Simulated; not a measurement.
C2H7BS, singlet: at the end structure of a reaction step.

in.yaml

```yaml
crystal:
  periodic: [false, false, false]
  atoms:
    - {symbol: B, position_ang: [-0.989757, 0.084351, 2.505368]}
    - {symbol: C, position_ang: [1.025764, 0.006820, -0.503637]}
    - {symbol: C, position_ang: [-0.219286, -0.153165, -1.357929]}
    - {symbol: S, position_ang: [-1.959270, 1.324900, 2.230610]}
    - {symbol: H, position_ang: [0.968575, 0.903884, 0.117823]}
    - {symbol: H, position_ang: [-0.280594, -0.829061, 2.711308]}
    - {symbol: H, position_ang: [1.167186, -0.849180, 0.161869]}
    - {symbol: H, position_ang: [1.924965, 0.090379, -1.118757]}
    - {symbol: H, position_ang: [-1.119414, -0.223105, -0.742696]}
    - {symbol: H, position_ang: [-0.350903, 0.698242, -2.029675]}
    - {symbol: H, position_ang: [-0.167263, -1.053866, -1.974284]}
basis:
  gaussian: {orbitals: def2-TZVPP}
hamiltonian: {xc: {name: CAM-B3LYP}, dispersion: d4}
```

Run by:

```bash
dft run in.yaml --threads 4 --pin off --events-out ev --progress --plain --max-ram 9574MiB
```

The run's output:

```
Functional definition: CAM-B3LYP
  name "CAM-B3LYP"
  cite "Yanai, Tew & Handy, Chem. Phys. Lett. 393, 51 (2004) doi:10.1016/j.cplett.2004.06.011"
  cite "Iikura, Tsuneda, Yanai & Hirao, J. Chem. Phys. 115, 3540 (2001) doi:10.1063/1.1383587"
  cite "Becke, Phys. Rev. A 38, 3098 (1988) doi:10.1103/PhysRevA.38.3098"
  cite "Lee, Yang & Parr, Phys. Rev. B 37, 785 (1988) doi:10.1103/PhysRevB.37.785"
  cite "Vosko, Wilk & Nusair, Can. J. Phys. 58, 1200 (1980) doi:10.1139/p80-159"
  parameter alpha = 0.19
  parameter beta = 0.46
  parameter omega = 0.33/bohr
  parameter ac = 0.81
  # Exact exchange under (alpha + beta erf(omega r))/r, Becke's under what is left of 1/r.
  exchange = (1 - alpha - beta)*b88_x + beta*b88_x_sr(omega) + alpha*exact_x + beta*exact_x_lr(omega)
  correlation = (1 - ac)*vwn5_c + ac*lyp_c
1238 factors; their error is unknown
321 factors; integrals over basis functions are off by at most 2.0e-5 eV
mean field evaluation 1: about -13694.4868 eV, gradient 5.0e1 eV
mean field evaluation 2: about -13695.4780 eV, gradient 4.4e1 eV
mean field evaluation 4: about -13700.0507 eV, gradient 1.1e0 eV
mean field evaluation 8: about -13700.0514 eV, gradient 1.9e-2 eV
mean field evaluation 16: about -13700.0400 eV, gradient 4.8e-5 eV
mean field -13700.03997019 eV, -503.4671826838 hartree, gradient 4.8e-5 eV, S^2 0.000000; 0 other end points of the search recorded, 0 dependent functions left out
reference -13700.04011749 eV, -503.4671880972 hartree; 20, 20 occupied and 213, 213 virtual orbitals, 1238 factors
Total energy: -13700.18154049 eV, -503.4723852964 hartree
```

The lines “mean field evaluation” count trial sets of orbitals through the whole run, from several starts and some on an approximate energy, so they need not fall steadily or lie above the final value.

Hardware: 4 CPU threads of an Arm Neoverse V1, shared host. Wall time about 2.2 s.
